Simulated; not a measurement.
Reaction (isomerisation): `N[SiH2][CH2][GeH3]` → `N[CH2][GeH2][SiH3]`

Calculated with an electronic-structure code (gas phase, PBE0-D4/def2-TZVP geometries, no zero-point term in ΔE). CBS: MP2 limit from def2 TZ/QZ plus the TZ coupled-cluster correction, frozen cores. Functionals use def2-TZVPP. For Ge outer-core shells are correlated without core-valence functions, which leaves a few kJ/mol of doubt a bond. Scalar relativity is left out up to krypton. Each species was taken in one conformer, which may not be the lowest.

`N[SiH2][CH2][GeH3]`:

Cartesian coordinates in Å:
```
N -1.153 1.665 0.443
Si 0.171 0.803 1.118
C 0.409 -0.947 0.500
Ge 0.361 -1.088 -1.451
H -1.103 2.058 -0.482
H -2.102 1.457 0.703
H 1.402 1.570 0.785
H -0.032 0.770 2.593
H -0.365 -1.607 0.905
H 1.374 -1.325 0.853
H 1.209 0.032 -2.084
H 0.913 -2.445 -1.923
H -1.084 -0.943 -1.959
```

`N[CH2][GeH2][SiH3]`:

Cartesian coordinates in Å:
```
N -0.982 -1.494 -0.464
C -1.422 -0.112 -0.344
Ge -0.122 0.888 0.751
Si 2.057 0.449 -0.099
H -1.583 -2.018 -1.089
H -1.004 -1.964 0.432
H -1.409 0.350 -1.335
H -2.434 0.025 0.062
H -0.228 0.407 2.216
H -0.463 2.391 0.733
H 2.050 0.579 -1.581
H 2.499 -0.921 0.267
H 3.040 1.421 0.452
```

| level | ΔE (kcal/mol) |
| --- | --- |
| PBE-D4 | 25.4 |
| MP2/def2-QZVPP | 32.4 |

**Question.** What does CCSD(T)/CBS give? (An estimate is asked.)

**Answer.** The program gave: +30.2 kcal/mol. The listed levels differ from it by -4.8, 2.2 kcal/mol.

Largest T1 diagnostic among the species: 0.011.

From PBE to PBE0 (25 % exact exchange), in def2-TZVPP and without D4, ΔE moves by +1.9 kcal/mol.

CCSD(T)/CBS has its own doubt, a few kJ/mol and more with outer-core shells, so smaller differences from it don't rank the levels.

Wall times of runs on species here (13 atoms): PBE-D4/def2-TZVPP single point (2 runs), 2.6 s each; PBE0-D4/def2-TZVPP single point (2 runs), 3.4 s each; MP2/def2-QZVPP single point (2 runs), 28 to 34 s each; PBE0-D4/def2-TZVP relaxation (2 runs), 44 to 55 s each; CCSD(T)/def2-TZVPP single point (2 runs), 3.9 to 4.1 min each. They ran on 4 threads of Arm Neoverse V2. The hosts were shared with other jobs. The program was a development build.
